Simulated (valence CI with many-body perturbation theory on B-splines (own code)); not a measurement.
**E1 transitions of No20+**

Computed by configuration interaction combined with many-body perturbation theory (CI+MBPT): four valence electrons over a frozen Dirac-Fock core [Xe] 4f14 5d10, a basis of 7 s, 7 p, 7 d, 7 f, 4 g, 2 h functions for each j, with the one-electron correlation potential Σ1, the two-electron term Σ2, the three-electron term Σ3, Breit, model QED; selected CI, second order for the rest, scaled by the run's own slope (own B-spline code, finite nucleus).

No measured spectrum was set against this ion. As an estimate, terms of the open shell hold to a few per cent of their energy, and close levels can change places; configurations with another count of f electrons can be misplaced by thousands of cm⁻¹.

Lines 151 to 200 of 539 in falling wavelength, among levels below 416950 cm⁻¹, chosen from the strongest by gf and those to the six lowest levels. Wavelengths and rates use the calculated energies, so an error of 2000 cm⁻¹ moves a line at 547.9 Å by 1.1 % and its rate by three times that or more. Electric multipoles are in the length gauge, E1 and E2 with the static RPA response of the core. Weak lines are less certain than strong ones. Lines between different terms over intervals too small for the method are left out, as are lines whose strength nearly cancels. Where a level lies close to another of its J and parity, the split of strength between their lines is uncertain. The highest levels of a list are the least certain.

Levels are named by their leading jj configuration (3d3/2^4 stands for four electrons in 3d with j = 3/2), which in mixed levels can hold well under half, so a name can repeat and another be missing. Letters in brackets count levels of one name in rising energy.

```csv
λ vac (Å),Upper,Lower,A (s⁻¹),log gf,Branch %
547.9,(5f5/2^2 5f7/2 6s) J=5 [b],(5f5/2^2 6s^2) J=4,3.47e+05,-3.77,16.3
547.9,(5f5/2 5f7/2^2 6s) J=3 [a],(5f5/2 5f7/2 6s^2) J=3,9.14e+05,-3.54,11.6
547.1,(5f5/2 5f7/2^3) J=6,(5f5/2 5f7/2^2 6s) J=7 [b],2.10e+06,-2.91,9.2
546.3,(5f5/2^3 5f7/2) J=5 [b],(5f5/2^2 5f7/2 6s) J=4 [a],3.91e+06,-2.72,16.2
544.6,(5f5/2 5f7/2^2 6s) J=4 [a],(5f5/2 5f7/2 6s^2) J=5,1.99e+06,-3.10,18.9
544.5,(5f5/2 5f7/2^2 6s) J=2 [a],(5f5/2 5f7/2 6s^2) J=3,2.25e+06,-3.30,22.4
543.4,(5f5/2 5f7/2^2 6s) J=7 [b],(5f5/2 5f7/2 6s^2) J=6,9.63e+06,-2.19,76.6
542.0,(5f5/2^3 5f7/2) J=6 [b],(5f5/2^2 5f7/2 6s) J=5 [c],2.35e+06,-2.87,8.9
541.8,(5f5/2^2 5f7/2^2) J=4 [c],(5f5/2 5f7/2^2 6s) J=4 [b],3.81e+06,-2.82,7.2
539.3,(5f7/2^2 6s 6p1/2) J=5 [b],(5f7/2 6s^2 6p1/2) J=4,3.04e+06,-2.84,0.1
538.9,(5f5/2 5f7/2^2 6s) J=4 [c],(5f5/2 5f7/2 6s^2) J=4,3.34e+05,-3.88,9.5
538.9,(5f5/2^2 5f7/2^2) J=8 [b],(5f5/2^2 5f7/2 6s) J=7 [b],3.19e+06,-2.63,31.6
538.5,(5f5/2 5f7/2^3) J=3,(5f5/2 5f7/2^2 6s) J=3 [b],4.45e+06,-2.87,14.7
538.4,(5f5/2^2 5f7/2^2) J=5 [d],(5f5/2 5f7/2^2 6s) J=6 [b],4.26e+06,-2.69,5.7
537.9,(5f7/2^3 6s) J=6,(5f7/2^2 6s^2) J=6,2.68e+06,-2.82,30.6
537.4,(5f5/2 5f7/2^2 6s) J=3 [c],(5f5/2 5f7/2 6s^2) J=2,5.75e+06,-2.76,34.9
537.0,(5f5/2^2 5f7/2 6s) J=3 [c],(5f5/2^2 6s^2) J=2,9.76e+05,-3.53,21.9
533.2,(5f5/2 5f7/2^2 6s) J=5 [b],(5f5/2 5f7/2 6s^2) J=4,2.51e+06,-2.93,70.0
532.6,(5f5/2^2 5f7/2 6s) J=4 [b],(5f5/2^2 6s^2) J=4,9.56e+05,-3.44,41.5
530.5,(5f5/2 5f7/2^2 6s) J=3 [e],(5f7/2^2 6s^2) J=4,3.51e+06,-2.98,3.8
529.6,(5f5/2^2 5f7/2^2) J=8 [c],(5f5/2 5f7/2^2 6s) J=7 [a],1.72e+07,-1.91,26.1
529.4,(5f5/2^2 5f7/2^2) J=2 [e],(5f5/2 5f7/2^2 6s) J=2 [a],7.51e+06,-2.80,10.0
529.2,(5f5/2 5f7/2^2 6s) J=6 [b],(5f5/2 5f7/2 6s^2) J=5,1.14e+06,-3.20,41.6
527.8,(5f5/2 5f7/2^2 6s) J=1 [b],(5f5/2^2 6s^2) J=0,3.85e+06,-3.32,29.7
525.3,(5f5/2^3 6p1/2) J=5,(5f5/2 5f7/2^2 6s) J=6 [c],2.46e+06,-2.95,0.1
524.0,(5f5/2 5f7/2^2 6s) J=5 [e],(5f7/2^2 6s^2) J=4,2.23e+06,-3.00,4.2
523.4,(5f5/2^2 5f7/2^2) J=5 [d],(5f5/2 5f7/2^2 6s) J=4 [a],7.23e+06,-2.49,9.6
522.9,(5f5/2 5f7/2^2 6s) J=3 [b],(5f5/2 5f7/2 6s^2) J=3,4.17e+05,-3.92,6.9
522.5,(5f5/2^2 5f7/2^2) J=4 [c],(5f5/2^2 5f7/2 6s) J=3 [d],4.77e+06,-2.76,9.0
522.5,(5f5/2^2 5f7/2^2) J=7 [c],(5f5/2 5f7/2^2 6s) J=7 [a],3.48e+06,-2.67,5.3
522.2,(5f5/2 5f7/2^2 6s) J=3 [b],(5f5/2 5f7/2 6s^2) J=4,1.09e+06,-3.51,18.1
518.4,(5f5/2 5f7/2^2 6s) J=5 [c],(5f5/2 5f7/2 6s^2) J=4,2.79e+05,-3.91,3.0
516.9,(5f5/2^3 5f7/2) J=2 [a],(5f5/2^3 6s) J=1,7.47e+06,-2.83,36.9
515.9,(5f5/2^3 5f7/2) J=6 [b],(5f5/2^2 5f7/2 6s) J=6 [b],2.61e+06,-2.87,9.8
514.6,(5f5/2^2 5f7/2^2) J=5 [e],(5f5/2 5f7/2^2 6s) J=5 [a],2.67e+06,-2.93,0.9
514.1,(5f5/2^3 5f7/2) J=4 [c],(5f5/2^2 5f7/2 6s) J=5 [b],7.65e+06,-2.56,15.7
513.4,(5f5/2 5f7/2^2 6s) J=2 [b],(5f5/2 5f7/2 6s^2) J=3,2.85e+06,-3.25,24.1
513.3,(5f5/2^2 5f7/2^2) J=3 [b],(5f5/2^2 5f7/2 6s) J=4 [b],1.30e+07,-2.45,34.9
513.1,(5f5/2^2 5f7/2^2) J=3 [e],(5f5/2 5f7/2^2 6s) J=4 [b],8.00e+06,-2.66,12.2
512.7,(5f5/2 5f7/2 6s 6p1/2) J=2 [c],(5f5/2 6s^2 6p1/2) J=2,5.43e+06,-2.97,0.2
510.4,(5f5/2^2 5f7/2 6s) J=3 [d],(5f5/2^2 6s^2) J=2,2.41e+06,-3.18,55.1
510.4,(5f5/2^2 5f7/2^2) J=3 [e],(5f5/2 5f7/2^2 6s) J=4 [a],5.74e+06,-2.80,8.7
510.3,(5f7/2^3 6s) J=5 [b],(5f7/2^2 6s^2) J=6,4.41e+06,-2.72,1.3
509.7,(5f5/2 5f7/2^2 6s) J=6 [c],(5f5/2 5f7/2 6s^2) J=5,8.09e+06,-2.39,87.1
508.2,(5f5/2^2 5f7/2^2) J=7 [c],(5f5/2 5f7/2^2 6s) J=6 [b],1.84e+06,-2.97,2.8
505.0,(5f5/2 5f7/2^2 6s) J=4 [e],(5f5/2 5f7/2 6s^2) J=3,9.83e+05,-3.47,7.8
504.3,(5f5/2 5f7/2^2 6s) J=4 [e],(5f5/2 5f7/2 6s^2) J=4,2.19e+06,-3.12,17.4
504.2,(5f5/2^2 5f7/2 6s) J=1 [c],(5f5/2^2 6s^2) J=2,1.64e+07,-2.73,81.8
503.7,(5f5/2^2 5f7/2 6s) J=5 [c],(5f5/2^2 6s^2) J=4,1.46e+06,-3.22,25.8
503.5,(5f5/2^2 5f7/2 6s) J=2 [d],(5f5/2^2 6s^2) J=2,9.92e+05,-3.72,29.2
```

Task: How does gf follow from A for the line at 524.0 Å?

Result: gf = 1.4992 × (2J+1)_upper × A / σ², with σ = 190843 cm⁻¹ and 2J+1 = 11: gf = 0.00101.

Timing: the calculation behind this took 5.4 min on one thread of Intel Xeon at 2.3 GHz. The host was shared with other jobs, which can slow a run.
